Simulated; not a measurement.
The actinium ion Ac13+, 76 electrons, occupied as [Xe] 4f14 5d8 (the NIST ground configuration).

Calculated with a radial shooting solver on a logarithmic mesh with Libxc functionals: Dirac Kohn-Sham, PBE, spin-unpolarised, spherical densities, finite nucleus; open shells fill j = l - 1/2 first; Fermi nuclear charge, rms radius 5.6697 fm.

Energy parts (eV):
total: -700030.47
kinetic: 842221.61
electron-nucleus: -1777179.32
Hartree: 246981.20
exchange-correlation: -12053.97

Orbitals (lengths in bohr, moments of r in powers of bohr; <r^-3> diverges for s and p1/2; r(90%) holds 90 % of the orbital's charge):
| orbital | occ. | eigenvalue (eV) | <1/r> | r(90%) | <r^-3> | <r^4> |
|---|---|---|---|---|---|---|
| 1s1/2 | 2 | -106970.3 | 115.6 | 0.0265 | - | 2.337e-07 |
| 2s1/2 | 2 | -19900.46 | 29.03 | 0.0938 | - | 0.00003223 |
| 2p1/2 | 2 | -19191.99 | 29.00 | 0.0815 | - | 0.00001858 |
| 2p3/2 | 4 | -15942.19 | 21.93 | 0.0945 | 31340 | 0.00003334 |
| 3s1/2 | 2 | -5118.074 | 10.60 | 0.228 | - | 0.001149 |
| 3p1/2 | 2 | -4792.869 | 10.51 | 0.220 | - | 0.0009793 |
| 3p3/2 | 4 | -4050.621 | 8.651 | 0.244 | 7663 | 0.001501 |
| 3d3/2 | 4 | -3523.638 | 8.554 | 0.219 | 1359 | 0.0009590 |
| 3d5/2 | 6 | -3370.438 | 8.165 | 0.226 | 1065 | 0.001086 |
| 4s1/2 | 2 | -1426.200 | 4.538 | 0.483 | - | 0.02374 |
| 4p1/2 | 2 | -1280.494 | 4.431 | 0.488 | - | 0.02436 |
| 4p3/2 | 4 | -1089.978 | 3.790 | 0.537 | 1986 | 0.03605 |
| 4d3/2 | 4 | -854.5023 | 3.607 | 0.549 | 327.6 | 0.03866 |
| 4d5/2 | 6 | -819.1072 | 3.471 | 0.564 | 250.3 | 0.04317 |
| 4f5/2 | 6 | -510.5207 | 3.192 | 0.583 | 60.29 | 0.04895 |
| 4f7/2 | 8 | -501.5650 | 3.141 | 0.591 | 56.67 | 0.05165 |
| 5s1/2 | 2 | -460.9916 | 2.010 | 0.994 | - | 0.4303 |
| 5p1/2 | 2 | -405.1624 | 1.906 | 1.04 | - | 0.5151 |
| 5p3/2 | 4 | -360.2569 | 1.682 | 1.14 | 471.0 | 0.7400 |
| 5d3/2 | 4 | -276.3047 | 1.490 | 1.28 | 66.57 | 1.148 |
| 5d5/2 | 4 | -269.1819 | 1.446 | 1.31 | 50.89 | 1.262 |

The highest occupied level is 5d5/2 at -269.18 eV. The electron density at the nucleus is 4.844e+06 e/bohr^3. The density falls to 0.001 e/bohr^3 at r = 2.10 bohr. For comparison, the ionisation energy in NIST's Atomic Spectra Database is 279 eV (theoretical). In exact Kohn-Sham theory the highest level is minus the ionisation energy, but local and semilocal functionals leave it too shallow, through self-interaction and a potential that decays too fast; potentials with the right tail come closer.

Beside tabulated values, note that spin-unpolarised runs miss the spin-polarisation part of the exchange energy of open shells.

Run time: the calculation behind this took 0.17 s of wall time on one thread (processor not recorded).
